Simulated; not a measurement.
Correlation energies from several functionals, in hartree. Species: O+ [He] 2s2 2p3; P [Ne] 3s2 3p3; Mc [Rn] 5f14 6d10 7s2 7p3. Calculated with a radial shooting solver on a logarithmic mesh with Libxc functionals: non-relativistic Kohn-Sham, LDA (Slater exchange, Perdew-Wang correlation), spin-polarised, spherical densities, point nucleus. Every spin shell is full or empty, so the densities are truly spherical. Functionals are evaluated on that one density, not self-consistently.

| functional | O+ | P | Mc |
|---|---|---|---|
| PW92 | -0.45861 | -1.1123 | -12.518 |
| VWN5 | -0.46126 | -1.1181 | -12.566 |
| Wigner | -0.27347 | -0.68870 | -6.1793 |
| LYP | -0.20710 | -0.56758 | -6.3915 |
| OP (B88) | -0.20856 | -0.54326 | -6.3068 |
| TPSS | -0.19255 | -0.52887 | -7.6093 |
| revTPSS | -0.20033 | -0.54387 | -7.6621 |
| r2SCAN | -0.19039 | -0.52834 | -7.6740 |

Time and hardware: 3 timed runs behind this needed 0.08 to 0.33 s of wall time each, on one thread (processor not recorded).
